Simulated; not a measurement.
Results of a calculation; reference values are marked as such.
The berkelium ion Bk3+, 94 electrons, occupied as [Rn] 5f8. Code: a radial shooting solver on a logarithmic mesh with Libxc functionals. Model: scalar-relativistic Kohn-Sham, PBE, spin-unpolarised, spherical densities, finite nucleus; Fermi nuclear charge, rms radius 5.82 fm (estimated from 0.836 A^(1/3) + 0.57 fm).

Unscreened Slater integrals over Kohn-Sham orbitals (hartree). Empty in this configuration: 7s.

F0(5f,5f): 0.78600
F2(5f,5f): 0.38916
F4(5f,5f): 0.25350
F6(5f,5f): 0.18589
F0(5f,6p): 0.62550
F2(5f,6p): 0.27711
G2(5f,6p): 0.18199
G4(5f,6p): 0.13450
F0(5f,6s): 0.72079
G3(5f,6s): 0.22647
F0(5f,5d): 0.91799
F2(5f,5d): 0.43636
F4(5f,5d): 0.28161
G1(5f,5d): 0.52008
G3(5f,5d): 0.32156
G5(5f,5d): 0.22960
F0(5f,7s): 0.36912
G3(5f,7s): 0.024999
F0(6p,6p): 0.55448
F2(6p,6p): 0.30416
F0(6p,6s): 0.60624
G1(6p,6s): 0.37468
F0(6p,5d): 0.67711
F2(6p,5d): 0.22311
G1(6p,5d): 0.063574
G3(6p,5d): 0.061097
F0(6p,7s): 0.35379
G1(6p,7s): 0.041440
F0(6s,6s): 0.68411
F0(6s,5d): 0.80568
G2(6s,5d): 0.13772
F0(6s,7s): 0.36406
G0(6s,7s): 0.017578
F0(5d,5d): 1.1407
F2(5d,5d): 0.60372
F4(5d,5d): 0.41190
F0(5d,7s): 0.38132
G2(5d,7s): 0.015634
F0(7s,7s): 0.29546

Derived for the open shells (J is the average intra-shell exchange parameter used in DFT+U). 5f: F4/F2 = 0.651, F6/F2 = 0.478, J = (286 F2 + 195 F4 + 250 F6)/6435 = 0.03220 hartree.

Cost: the calculation behind this needed 0.25 s (wall time) on one thread (processor not recorded).
